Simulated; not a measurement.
Species: Cs4+. Configuration: [Kr] 4d10 5s1.5 5p3 5d0.5 (fractional occupations, a model configuration). All-electron calculation, scalar-relativistic Kohn-Sham, MS2 meta-GGA, spin-polarised, spherical densities, finite nucleus; open shells are filled with parallel spins first (spin-orbit coupling, left out, can overturn this in heavy ions); meta-GGA in the generalised Kohn-Sham scheme; Fermi nuclear charge, rms radius 4.8041 fm. Program: a radial shooting solver on a logarithmic mesh with Libxc functionals.

Radial electron density D(r) = 4 pi r^2 rho(r):

| r (bohr) | D(r) (e/bohr) | spin D(r) |
|---|---|---|
| 0.004424 | 23.53 | 0.00461 |
| 0.005854 | 33.58 | 0.00662 |
| 0.007808 | 45.92 | 0.00927 |
| 0.01041 | 58.59 | 0.0126 |
| 0.01389 | 68.42 | 0.0171 |
| 0.01838 | 71.88 | 0.0245 |
| 0.02451 | 68.37 | 0.0399 |
| 0.03269 | 63.04 | 0.0695 |
| 0.0436 | 66.11 | 0.113 |
| 0.05769 | 80.57 | 0.142 |
| 0.07695 | 93.29 | 0.111 |
| 0.1026 | 85.58 | 0.0254 |
| 0.1369 | 68.85 | 0.0494 |
| 0.1811 | 71.63 | 0.257 |
| 0.2416 | 79.07 | 0.288 |
| 0.3222 | 55.36 | 0.00768 |
| 0.4297 | 28.59 | 0.289 |
| 0.5686 | 29.63 | 0.776 |
| 0.7583 | 28.84 | 0.173 |
| 1.011 | 14.98 | 0.272 |
| 1.349 | 6.622 | 2.18 |
| 1.785 | 4.116 | 2.92 |
| 2.381 | 1.760 | 1.50 |
| 3.175 | 0.3502 | 0.323 |
| 4.235 | 0.03267 | 0.0318 |
| 5.603 | 0.001439 | 0.00143 |

D(r) has 4 maxima, at r = 0.0182, 0.0807, 0.230, 0.651 bohr, and minima at 0.0354, 0.152, 0.477 bohr, inside which lie 1.98, 11.19, 28.95 electrons.

Run time: the calculation behind this needed 0.23 s on one thread (processor not recorded).
